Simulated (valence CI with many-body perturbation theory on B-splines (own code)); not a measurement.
Ds XXIX in brief

Level of theory: relativistic CI+MBPT: four valence electrons over a frozen Dirac-Fock core [Xe] 4f14 5d10, radial functions for each j: 8 s, 8 p, 9 d, 9 f, 6 g, 3 h, 2 i, with the one-electron correlation potential Σ1, the two-electron term Σ2, the three-electron term Σ3, Breit, model QED; selected CI, second order for the rest, scaled by the run's own slope (own B-spline code, finite nucleus).

No measured spectrum was set against this ion. As an estimate, large intervals hold to a few tenths of a per cent, small ones and those within an open d or f shell to about a per cent. Core correlation moves these levels by up to 20000 cm⁻¹, and in measured spectra 5 to 20 % of such shifts remained as error; rates that hang on mixing are uncertain with them. The start configuration was taken from a lighter ion of the sequence.

Levels are named by their leading jj configuration (3d3/2^4 stands for four electrons in 3d with j = 3/2), which in mixed levels can hold well under half, so a name can repeat and another be missing.

Rates and lifetimes use the calculated energies. Strong lines usually hold to 10 to 20 %, long lifetimes can be off by a factor of two.

(1) What is the ground level?

(2) Name the longest-lived excited levels whose lifetime is computed, and their main decay.

(3) How well does LS coupling describe the low levels?

(4) What is the ionisation energy?

(5) Where does the other parity begin?

## Answers

(1) (5f5/2^4) J=4, composition 45 % 5f4 5I + 36 % 5f4 3H + 7 % 5f4 1G, g = 0.754.

(2) (5f5/2^4) J=2 at 19621 cm⁻¹ lives 122 s, mostly by E2 to (5f5/2^4) J=4; (5f5/2^3 5f7/2) J=8 at 71670 cm⁻¹ lives 3.47 s, mostly by M1 to (5f5/2^3 5f7/2) J=7; (5f5/2^3 5f7/2) J=7 at 68530 cm⁻¹ lives 498 ms, mostly by M1 to (5f5/2^3 5f7/2) J=6.

(3) Among the lowest 20 levels the leading LS term, summed over configurations, holds 47 % on average. For single configurations the figures are 46 % in LS and 93 % in jj coupling. Terms mix most in the J = 3 level at 65555 cm⁻¹, where the leading one holds 28 %.

(4) 743.74 eV.

(5) At (5f5/2^3 6s) J=4, 14775 cm⁻¹.

The run behind this took 8.1 min of wall time on one thread of Intel Xeon at 2.3 GHz. The host was shared with other jobs, which can slow a run.
